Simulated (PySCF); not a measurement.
Computed with B3LYP-D3(BJ)/def2-TZVP in PySCF. Isolated molecules, 0 K electronic values unless said otherwise. One relaxed conformer stands for a flexible species; it need not be the lowest. B3LYP has the VWN-RPA correlation part, as in Gaussian. Delta-SCF ions had no search for a lower state. Excitations are Tamm–Dancoff values on a coarser integration grid. The basis has no diffuse functions, so Rydberg states are missing or too high.

Reference species (SMILES): `CBB=O` (neutral, multiplicity 1).

S1 oscillator strength: 0.000
vertical ionisation energy (Delta-SCF): 11.90 eV
HOMO: -9.43 eV
T1 excitation (TDA): 4.46 eV

Changed species: `B=BCO`.

Problem. What does the change do to the S1 oscillator strength, vertical ionisation energy (Delta-SCF), HOMO and T1 excitation (TDA)?

Solution. the S1 oscillator strength is nearly the same; the vertical ionisation energy (Delta-SCF) decreases by 3.94 eV, to 7.96 eV; the HOMO rises by 3.82 eV, to -5.61 eV; the T1 excitation (TDA) drops by 1.62 eV, to 2.84 eV.
